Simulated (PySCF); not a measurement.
Job file and geometry (Å, from GFN2-xTB) of an NMR shielding run on `C(=O)[Si@@H]1CC(=S)O1`, C3H4O2SSi, GIAO PBE0/pcSseg-1 NMR shielding, non-relativistic, gas phase in PySCF; density fitting, a coarse starting grid and PySCF grid level 2 are the driver's defaults:

```
$ OMP_NUM_THREADS=1 python probes_run.py task.json out

{"job": {"kind": "nmr", "xc": "PBE0", "basis": "pcSseg-1"}, "charge": 0, "multiplicity": 1}
O     -3.152364    -0.386397    -0.372639
C     -2.105017    -0.378254     0.215634
Si    -0.543284     0.530734    -0.421167
C      1.091579    -0.466426    -0.554785
C      1.472472     0.346482     0.649117
S      2.822262     0.401223     1.511537
O      0.368965     1.090756     0.898187
H     -2.014322    -0.915155     1.185157
H     -0.766802     1.602751    -1.372668
H      1.740101    -0.286564    -1.408892
H      1.091834    -1.536480    -0.355444
```

Problem. What does the program print?

Solution. 
```
coarse grid: 11160 points
cycle   1  E = -953.9688662595  dE =  1.252e+00  |g| = 9.677e-01  |ddm| = 3.323e+00
cycle   2  E = -953.4233369450  dE =  5.455e-01  |g| = 1.923e+00  |ddm| = 2.166e+00
cycle   3  E = -954.1524926313  dE = -7.292e-01  |g| = 2.053e-01  |ddm| = 1.544e+00
cycle   4  E = -954.1594121703  dE = -6.920e-03  |g| = 1.081e-01  |ddm| = 2.206e-01
cycle   5  E = -954.1612733177  dE = -1.861e-03  |g| = 3.451e-02  |ddm| = 8.916e-02
cycle   6  E = -954.1615252407  dE = -2.519e-04  |g| = 8.731e-03  |ddm| = 3.683e-02
cycle   7  E = -954.1615405511  dE = -1.531e-05  |g| = 4.114e-03  |ddm| = 1.210e-02
cycle   8  E = -954.1615443919  dE = -3.841e-06  |g| = 1.076e-03  |ddm| = 4.245e-03
final grid: 101200 points
cycle   9  E = -954.2252415032  dE =  2.894e-06  |g| = 1.469e-02  |ddm| = 2.324e-02
cycle  10  E = -954.2251214377  dE =  1.201e-04  |g| = 2.807e-02  |ddm| = 3.006e-02
cycle  11  E = -954.2252831656  dE = -1.617e-04  |g| = 2.531e-03  |ddm| = 2.118e-02
cycle  12  E = -954.2252844057  dE = -1.240e-06  |g| = 5.273e-04  |ddm| = 2.155e-03
cycle  13  E = -954.2252844554  dE = -4.963e-08  |g| = 1.220e-04  |ddm| = 4.973e-04
cycle  14  E = -954.2252844586  dE = -3.239e-09  |g| = 4.873e-05  |ddm| = 1.751e-04
cycle  15  E = -954.2252844591  dE = -5.443e-10  |g| = 2.425e-05  |ddm| = 7.139e-05
converged SCF energy = -954.2252844591

GIAO shielding tensors (ppm)
atom      isotropic    diamagn.    paramagn.     s11        s22        s33       span
  0 O     -637.252     395.715   -1032.968  -1759.707   -576.070    424.020   2183.727
  1 C      -53.101     254.128    -307.230   -154.963    -90.148     85.807    240.770
  2 Si     374.996     879.432    -504.436    338.183    378.724    408.080     69.897
  3 C      144.958     255.700    -110.742    110.614    132.136    192.124     81.510
  4 C      -39.409     258.669    -298.078   -215.690     29.351     68.112    283.802
  5 S       11.880    1056.065   -1044.185   -429.614    -24.633    489.888    919.502
  6 O        1.544     397.619    -396.075   -242.624     39.043    208.212    450.837
  7 H       19.566      28.480      -8.914     14.502     20.393     23.804      9.302
  8 H       26.723      28.536      -1.813     23.691     25.213     31.265      7.574
  9 H       28.503      29.998      -1.494     25.543     27.588     32.379      6.837
 10 H       28.369      30.807      -2.438     25.804     27.225     32.078      6.274
```

Size and cost of the density-fitted run: 153 basis functions, 79 s wall time (54 s CPU) on 1 thread of an Intel Xeon, shared host; peak memory 0.71 GiB.
